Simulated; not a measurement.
Consider the formal exchange of groups at a Zn–O bond: `O[SiH2][O][ZnH]` + `BCl` → `Cl[BH][ZnH]` + `O[SiH2]O`.

Program: an electronic-structure code. Geometries: PBE0-D4/def2-TZVP. ΔE: electronic, gas phase. CCSD(T)/CBS adds triple-zeta CCSD(T) − MP2 to the extrapolated MP2 energy (def2 sets, frozen cores). This one scheme is used for every species. Functionals use def2-TZVPP. B3LYP here is the variant with VWN-RPA as its local correlation; programs differ in this. Scalar relativity is left out up to krypton. One conformer a species, not always the lowest.

| level | ΔE (kJ/mol) | difference from CCSD(T)/CBS |
| --- | --- | --- |
| PBE-D4 | 83.2 | -19.2 |
| r2SCANh-D4 | 99.7 | -2.7 |
| CAM-B3LYP-D4 | 102.4 | 0.0 |
| PBE-QIDH | 99.6 | -2.8 |
| B3LYP | 95.5 | -6.9 |
| HF/def2-SVP | 122.8 | 20.4 |
| HF/def2-TZVPP | 116.0 | 13.6 |
| SCS-MP2/def2-TZVPP | 110.5 | 8.1 |
| SCS-MP2/def2-QZVPP | 111.0 | 8.6 |
| HF/CBS(def2) | 120.0 | 17.6 |
| CCSD(T)/CBS | 102.4 | 0 |

Largest T1 diagnostic among the species: 0.015.

From BLYP to BHLYP (50 % exact exchange), in def2-TZVPP and without D4, ΔE moves by +12.8 kJ/mol. Leaving LDA and LC-ωPBE aside and taking each functional with its dispersion term where it has one, the values, not all of them listed here, spread over 23.1 kJ/mol, from PBE-D4 to BHLYP-D4.

CCSD(T)/CBS has its own doubt, a few kJ/mol, so smaller differences from it don't rank the levels.

Wall-clock times of runs on species here (4 to 8 atoms): CCSD(T)/def2-SVP single point (2 runs), 0.25 to 0.6 s each; PBE0-D4/def2-TZVP vibrational analysis (4 runs), 3.1 to 56 s each. They ran on 2 to 4 threads of Arm Neoverse V1 or Intel Xeon 6975P-C (where recorded). Some hosts were shared with other jobs. The program was a development build.
